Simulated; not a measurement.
```yaml
crystal:
  periodic: [false, false, false]
  atoms:
    - {symbol: Cd, position_ang: [-2.523501, -0.667561, 0.769075]}
    - {symbol: Cd, position_ang: [0.558900, -2.326307, -1.324929]}
    - {symbol: Cd, position_ang: [0.787563, 0.230503, 0.544882]}
    - {symbol: Cd, position_ang: [3.813748, 1.615260, -0.599772]}
    - {symbol: Cd, position_ang: [2.444161, 2.260982, 2.359927]}
    - {symbol: Cd, position_ang: [-0.489294, -4.400500, -3.097097]}
    - {symbol: S, position_ang: [-0.456975, 2.255105, 1.312591]}
    - {symbol: S, position_ang: [-1.976532, 2.254685, -0.176284]}
    - {symbol: S, position_ang: [-0.627431, -2.082790, 0.953949]}
    - {symbol: S, position_ang: [-3.754158, 1.367207, 0.615813]}
    - {symbol: S, position_ang: [2.223510, -0.506584, -1.358166]}
basis:
  gaussian: {orbitals: def2-TZVP}
magnetization: {spin_polarized: true, initial_magnetization: 2}
hamiltonian: {xc: pbe0, dispersion: d4}
scf: {omitted_lower_state_checks: [starts]}
output: {orbitals: {seedname: orbitals}}
```

```sh
$ dft run in.yaml --threads 4 --pin off --events-out ev --progress --plain --max-ram 6963MiB
```

(1) Does this run fit into the memory that it is given?

Results:

(1) No. It has 425 basis functions, and the program plans for 9 GiB where 7 GiB are given.

Run time: the PBE0-D4/def2-TZVP single point behind this (11 atoms in its input) lasted 7 s of wall time on 4 threads of Arm Neoverse V1. The host was shared, and the program was a development build.
